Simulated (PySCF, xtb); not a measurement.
B(Cl)(NHMe)(OMe) (C₂H₇BClNO), SMILES CNB(Cl)OC. One conformer was computed; it need not be the lowest.

Harmonic wavenumbers (cm⁻¹) from GFN2-xTB (xtb 6.7.1) at its own minimum, in rising order: 113, 131, 140, 164, 183, 206, 352, 449, 468, 565, 608, 956, 1047, 1100, 1116, 1124, 1148, 1195, 1276, 1404, 1407, 1452, 1475, 1476, 1478, 1493, 2932, 2943, 2953, 2972, 3002, 3044, 3457.

Task: What does PySCF 2.14.0 with B3LYP-D3(BJ)/def2-SVP give at its own minimum? (An estimate is asked for; the answer gives what the named calculation found.)

Result: 105, 117, 133, 191, 192, 235, 373, 488, 518, 611, 634, 1026, 1070, 1148, 1150, 1174, 1197, 1288, 1335, 1451, 1465, 1475, 1476, 1478, 1489, 1578, 2987, 3007, 3054, 3064, 3121, 3153, 3604. Paired by order, the mean absolute difference is 49 cm⁻¹ and the zero-point energies are 62.7 and 64.9 kcal/mol.
